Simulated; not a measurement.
Species: Ar3+. Configuration: [Ne] 3s2 3p3. Method: Dirac Kohn-Sham, BLYP, spin-unpolarised, spherical densities, finite nucleus; open shells fill j = l - 1/2 first; Fermi nuclear charge, rms radius 3.4274 fm; computed with a radial shooting solver on a logarithmic mesh with Libxc functionals.

Radial electron density D(r) = 4 pi r^2 rho(r):

```
   r/bohr * D(r) (the largest magnitude, 21, reaches the edge; | marks zero)
  0.01064 |         *
  0.01363 |              *
  0.01733 |                    *
  0.02221 |                            *
  0.02824 |                                    *
  0.03618 |                                             *
    0.046 |                                                    *
  0.05895 |                                                      *
  0.07494 |                                                   *
  0.09526 |                                             *
   0.1221 |                                      *
   0.1552 |                                      *
   0.1989 |                                            *
   0.2528 |                                                    *
    0.324 |                                                     *
   0.4118 |                                          *
   0.5278 |                        *
   0.6709 |             *
   0.8529 |          *
    1.093 |           *
    1.389 |         *
     1.78 |     *
    2.263 | *
      2.9 *
    3.687 *
    4.725 *
```

D(r) has 3 maxima, at r = 0.0585, 0.292, 1.12 bohr, and minima at 0.141, 0.826 bohr, inside which lie 2.17, 10.41 electrons.

Timing: the calculation behind this needed 0.09 s (wall time) on one thread (processor not recorded).
